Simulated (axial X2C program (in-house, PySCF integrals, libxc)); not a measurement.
# What spin–orbit coupling does to LvS⁺

Calculated with an in-house all-electron X2C program for linear molecules (integrals from PySCF). Spin-free means the one-electron spin-free X2C Hamiltonian; two-component (2c) means X2C with spin–orbit coupling and atomic mean-field two-electron Coulomb and Gaunt terms, so the difference of the two also holds small scalar two-electron terms. Basis: Lv dyall-cv3z [14s16p11d8f1g], S dyall-av3z [9s8p3d2f] (cores contracted in-house); Gaussian nuclei, density fitting, unrestricted open shells. Masses: Lv 293 u (mass number), S 31.972 u.

Spin-free state: M_S = 1/2, Λ = 1 (beyond evenly filled blocks: π+α); fragments Lv+ + S.

```json
{"level": "BHandHLYP", "Re (Å)": "2.341", "ωe (cm⁻¹)": "479.5", "De (eV)": "1.952", "μ (D)": "-0.85"}
```

Dipoles are positive if S is the positive end and refer to the centre of mass.

(1) Within this multiplet, which Ω should lie lowest by the rule for regular and inverted multiplets?

Two-component determinant lowest at the distance of the search:

Ω = 1/2 (⟨Sz⟩ = -0.44, ⟨Lz⟩ = 0.94 at BHandHLYP); fragments Lv+ + S.

| level | Re (Å) | ωe (cm⁻¹) | De (eV) | μ (D) |
| --- | --- | --- | --- | --- |
| BHandHLYP | 2.612 | 302.2 | 1.551 | -2.75 |

(2) From the two tables, how do the constants change at the BHandHLYP level (2c against spin-free)?

Occupations by symmetry block were frozen at the best pattern of an incomplete PBE0 search. De is counted from the lowest determinant-based energies of the atoms at the same level, without counterpoise correction. Density functionals use the spin component along the axis (collinear). A 2c atom that is not at its ground J level misses part of its spin–orbit lowering, and De is too large by that part (0.04 eV or less for light atoms). This holds for BHandHLYP. Other states lie close and PBE0, whose exact exchange favours high spin, may order them wrongly; the determinant shown need not be the ground state. The nearest other spin-free determinant of the search, M_S = 3/2, Λ = 1, lies 0.27 eV up at the distance of the search. The functionals have no current-density term, which raises determinants with orbital currents, atoms included.

## Answers

(1) The open π shell holds one electron, so the multiplet is regular: Ω = Λ − 1/2 = 1/2. The PBE0 2c search agrees.

(2) At the BHandHLYP level Re increases by 0.271 Å and ωe falls by 177.3 cm⁻¹; De is not compared, since the atomic limits differ or miss part of their spin–orbit lowering.

Of two timed runs behind this (inputs of 2 atoms), the shorter took 25 s of wall time and the longer 38 s, on one thread of Arm Neoverse N1. The hosts were shared with other jobs, which can slow a run.
